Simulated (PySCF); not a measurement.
All of these have the formula C5H10OSi. Method: PySCF, TDDFT CAM-B3LYP/def2-SVPD, vertical, gas phase, core orbitals frozen in the response. Geometries: GFN2-xTB; one conformer of each isolated species. Triplets are in the Tamm–Dancoff approximation. 'Strongest' means the level of largest summed f among the lowest 8 singlets; it needn't be the same kind of state in each.

Problem. Rank by computed LUMO energy, highest first.
A. `C=C[C@@H](C=O)C[SiH3]`
B. `C(C)(=O)[C@H]1[C@H](C1)[SiH3]`
C. `COC[C@@H]1[SiH2]C1=C`
D. `C1OCC(=C)[SiH2]C1`
E. `C[SiH2]O[C@]12C[C@H]1C2`

Solution. E (1.32 eV), D (0.78 eV), C (0.60 eV), B (0.37 eV), A (-0.05 eV).

```tsv
SMILES	LUMO (eV)	strongest (eV)	f (strongest)	S1 (eV)	α (au)	T1 (eV)	S1 mainly
C[SiH2]O[C@]12C[C@H]1C2	1.32	7.96	0.08	6.44	84.0	6.29	H→L+1 (89%)
C=C1COCC[SiH2]1	0.78	6.99	0.34	6.18	87.7	4.27	H→L (66%)
C=C1[SiH2][C@H]1COC	0.60	6.46	0.23	5.16	93.4	4.12	H→L (82%)
CC(=O)[C@@H]1C[C@@H]1[SiH3]	0.37	6.74	0.10	4.74	85.8	4.24	H→L (84%)
C=C[C@@H](C=O)C[SiH3]	-0.05	7.94	0.18	4.25	90.0	3.66	H→L (70%)
```

H and L stand for HOMO and LUMO.

Without π bonds the low states are Rydberg-like; a valence basis with one diffuse set may place them up to an eV too high.

Time and hardware: 5 timed runs behind this (TDDFT CAM-B3LYP/def2-SVPD; inputs of 17 atoms) needed 89 s to 1.8 min of wall time each (median 96 s), on one thread of Arm Neoverse N1 or Intel Xeon at 2.5 GHz. The hosts were shared, so the times are rough.
